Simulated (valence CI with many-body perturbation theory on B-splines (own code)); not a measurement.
## Bk LXVII: calculated level list

Calculated by configuration interaction combined with many-body perturbation theory (CI+MBPT): three valence electrons over a frozen Dirac-Fock core [Ar] 3d10, a basis of 11 s, 11 p, 10 d, 8 f, 5 g, 2 h functions for each j, with the one-electron correlation potential Σ1 (screened to all orders), the two-electron term Σ2, the three-electron term Σ3, Breit, model QED; selected single and double excitations, second order for the rest, scaled by the run's own slope (own B-spline code, finite nucleus).

No measured spectrum was set against this ion. As an estimate, large intervals hold to a few tenths of a per cent, small ones and those within an open d or f shell to about a per cent.

Levels 1 to 45 of 170, with energies above the lowest level, (4s^2 4p1/2) J=1/2. "Leading %" is the weight of the configuration and term that name the level; weights of strongly mixed levels are sums over their largest components and can fall short. In the jj column 3d3/2^4 stands for four electrons in 3d with j = 3/2. Lifetimes count E1, E2, E3, M1 and M2 decay at the calculated energies, and are blank where another channel may lead or the interval is too uncertain; long ones can be off by a factor of two.

| No. | Configuration | Term | J | E (× 10³ cm⁻¹) | Leading % | Lifetime | Leading jj |
| --- | --- | --- | --- | --- | --- | --- | --- |
| 1 | 4s2 4p | 2P° | 1/2 | 0.00 | 100 |  | 4s^2 4p1/2 (100 %) |
| 2 | 4s 4p2 | 4P | 1/2 | 1317.3 | 49 | 12.0 ps | 4s 4p1/2^2 (100 %) |
| 3 | 4s2 4p | 2P° | 3/2 | 3408.8 | 99 | 1.02 ns | 4s^2 4p3/2 (99 %) |
| 4 | 4s 4p2 | 4P | 3/2 | 4554.3 | 88 | 15.0 ps | 4s 4p1/2 4p3/2 (100 %) |
| 5 | 4s 4p2 | 2D | 5/2 | 4659.7 | 64 | 27.9 ps | 4s 4p1/2 4p3/2 (99 %) |
| 6 | 4s 4p2 | 2D | 3/2 | 4796.1 | 56 | 238 fs | 4s 4p1/2 4p3/2 (95 %) |
| 7 | 4s 4p2 | 2P | 1/2 | 4817.3 | 68 | 136 fs | 4s 4p1/2 4p3/2 (99 %) |
| 8 | 4s2 4d | 2D | 3/2 | 5408.2 | 95 | 98.8 fs | 4s^2 4d3/2 (95 %) |
| 9 | 4s2 4d | 2D | 5/2 | 6069.7 | 98 | 909 fs | 4s^2 4d5/2 (98 %) |
| 10 | 4p3 | 2P° | 3/2 | 6104.7 | 46 | 330 fs | 4p1/2^2 4p3/2 (94 %) |
| 11 | 4s 4p 4d | 4F° | 3/2 | 6452.6 | 76 | 3.05 ps | 4s 4p1/2 4d3/2 (98 %) |
| 12 | 4s 4p 4d | 4F° | 5/2 | 6553.1 | 40 | 10.7 ps | 4s 4p1/2 4d3/2 (99 %) |
| 13 | 4s 4p 4d | 4D° | 1/2 | 6707.3 | 54 | 105 fs | 4s 4p1/2 4d3/2 (100 %) |
| 14 | 4s 4p 4d | 2P° | 3/2 | 6737.2 | 31 | 88.2 fs | 4s 4p1/2 4d3/2 (95 %) |
| 15 | 4s 4p 4d | 4P° | 5/2 | 7230.3 | 39 | 935 fs | 4s 4p1/2 4d5/2 (100 %) |
| 16 | 4s 4p 4d | 2F° | 7/2 | 7311.1 | 39 | 1.11 ps | 4s 4p1/2 4d5/2 (98 %) |
| 17 | 4s 4p 4d | 2F° | 5/2 | 7380.9 | 51 | 1.00 ps | 4s 4p1/2 4d5/2 (99 %) |
| 18 | 4s 4p 4d | 2P° | 3/2 | 7399.8 | 39 | 621 fs | 4s 4p1/2 4d5/2 (96 %) |
| 19 | 4p2 4d | 2D | 3/2 | 7963.8 | 42 | 3.35 ps | 4p1/2^2 4d3/2 (99 %) |
| 20 | 4s 4p2 | 4P | 5/2 | 8020.9 | 63 | 531 fs | 4s 4p3/2^2 (99 %) |
| 21 | 4s2 4f | 2F° | 5/2 | 8099.6 | 99 | 1.43 ps | 4s^2 4f5/2 (99 %) |
| 22 | 4s 4p2 | 2S | 1/2 | 8220.9 | 68 | 191 fs | 4s 4p3/2^2 (99 %) |
| 23 | 4s 4p2 | 2P | 3/2 | 8257.5 | 59 | 92.4 fs | 4s 4p3/2^2 (99 %) |
| 24 | 4s2 4f | 2F° | 7/2 | 8317.2 | 98 | 2.06 ps | 4s^2 4f7/2 (98 %) |
| 25 | 4p2 4d | 2D | 5/2 | 8724.4 | 35 | 958 fs | 4p1/2^2 4d5/2 (97 %) |
| 26 | 4s 4p 4f | 4G | 5/2 | 9250.4 | 66 | 1.17 ps | 4s 4p1/2 4f5/2 (99 %) |
| 27 | 4s 4p 4f | 4G | 7/2 | 9334.1 | 40 | 1.31 ps | 4s 4p1/2 4f5/2 (98 %) |
| 28 | 4s 4p 4f | 2D | 5/2 | 9387.9 | 29 | 1.24 ps | 4s 4p1/2 4f5/2 (98 %) |
| 29 | 4s 4p 4f | 4F | 3/2 | 9393.8 | 48 | 1.03 ps | 4s 4p1/2 4f5/2 (99 %) |
| 30 | 4p3 | 4S° | 3/2 | 9463.0 | 54 | 102 fs | 4p1/2 4p3/2^2 (98 %) |
| 31 | 4p3 | 2D° | 5/2 | 9477.8 | 92 | 150 fs | 4p1/2 4p3/2^2 (92 %) |
| 32 | 4s 4p 4f | 4D | 7/2 | 9485.8 | 38 | 2.22 ps | 4s 4p1/2 4f7/2 (99 %) |
| 33 | 4s 4p 4f | 2G | 9/2 | 9572.0 | 40 | 2.42 ps | 4s 4p1/2 4f7/2 (100 %) |
| 34 | 4p3 | 2P° | 1/2 | 9573.8 | 94 | 128 fs | 4p1/2 4p3/2^2 (94 %) |
| 35 | 4s 4p 4f | 2G | 7/2 | 9600.8 | 44 | 2.03 ps | 4s 4p1/2 4f7/2 (98 %) |
| 36 | 4s 4p 4f | 2D | 5/2 | 9618.7 | 42 | 1.58 ps | 4s 4p1/2 4f7/2 (95 %) |
| 37 | 4s 4p 4d | 4D° | 3/2 | 9962.5 | 44 | 130 fs | 4s 4p3/2 4d3/2 (99 %) |
| 38 | 4s 4p 4d | 4P° | 1/2 | 9964.7 | 83 | 146 fs | 4s 4p3/2 4d3/2 (99 %) |
| 39 | 4s 4p 4d | 4D° | 5/2 | 9968.9 | 45 | 113 fs | 4s 4p3/2 4d3/2 (95 %) |
| 40 | 4s 4p 4d | 4F° | 7/2 | 10015 | 43 | 144 fs | 4s 4p3/2 4d3/2 (97 %) |
| 41 | 4s 4p 4d | 2D° | 3/2 | 10158 | 60 | 71.6 fs | 4s 4p3/2 4d3/2 (95 %) |
| 42 | 4s 4p 4d | 2F° | 5/2 | 10217 | 65 | 61.9 fs | 4s 4p3/2 4d3/2 (96 %) |
| 43 | 4s 4p 4d | 2P° | 1/2 | 10229 | 70 | 61.8 fs | 4s 4p3/2 4d3/2 (95 %) |
| 44 | 4s 4p 4d | 4F° | 9/2 | 10516 | 100 | 2.29 ns | 4s 4p3/2 4d5/2 (100 %) |
| 45 | 4s 4p 4d | 2D° | 5/2 | 10650 | 45 | 483 fs | 4s 4p3/2 4d5/2 (99 %) |

The ionisation energy to 4s2 1S_0 of the next ion comes out as 5037.5 eV (NIST: 5040 ± 40 eV (theoretical)). All 170 levels together are meant to be complete up to 15547 × 10³ cm⁻¹.

Cost: the run behind this took 83 s (wall time) on one thread of Arm Neoverse V2. The host was shared with other jobs.
